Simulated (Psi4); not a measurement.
Here is a job for Psi4.
```
memory 2 GB

molecule mol {
0 1
  Si    0.011015   -0.115158   -0.616506
  O    -0.008585    0.010209    0.886312
}

set basis 6-311g**
set reference rks

optimize('b3lyp')
print_variables()
```

Question: What does this run give for the nuclear repulsion energy, total energy at the end of the optimisation, number of basis functions, dipole moment?

Answer: 
- nuclear repulsion energy: 38.9880 Eh
- total energy at the end of the optimisation: -364.7655 Eh
- number of basis functions: 44
- dipole moment: 2.89 D
